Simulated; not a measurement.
Series: larger H-ended Si nanodots. All species are isolated molecules in the gas phase. Each species was relaxed from one start; no search for lower structures was made at this level.

Computed with PBE-D3(BJ)/def2-SVP.

```csv
species,HOMO (eV),dipole moment (D)
Si10H16 nanodot,-6.78,?
Si26H32 nanodot,-6.15,0.00
Si29H36 nanodot,-6.21,0.00
Si35H36 nanodot,?,0.00
```

**Question.** What belongs in the gaps?

**Answer.** 
- Si10H16 nanodot, dipole moment (D): 0.00
- Si35H36 nanodot, HOMO (eV): -6.09
